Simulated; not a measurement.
The phosphorus ion P4+, configuration [Ne] 3s1. Calculated with a radial shooting solver on a logarithmic mesh with Libxc functionals: Dirac Kohn-Sham, PBE, spin-unpolarised, spherical densities, finite nucleus; Fermi nuclear charge, rms radius 3.1889 fm.

Spin-orbit splittings of the eigenvalues, e(l+1/2) - e(l-1/2), with zeta = 2 splitting/(2l+1) and mean radii in bohr:

\begin{tabular}{lrrrrr}
shell & occ. & splitting (eV) & zeta (eV) & <r> j=l-1/2 & <r> j=l+1/2 \\ \hline
2p & 6 & 0.9298 & 0.6198 & 0.4796 & 0.4818 \\
3p & 0 & 0.1114 & 0.07427 & 1.726 & 1.730 \\
\end{tabular}

Time and hardware: the run behind this took 0.05 s of wall time on one thread (processor not recorded).
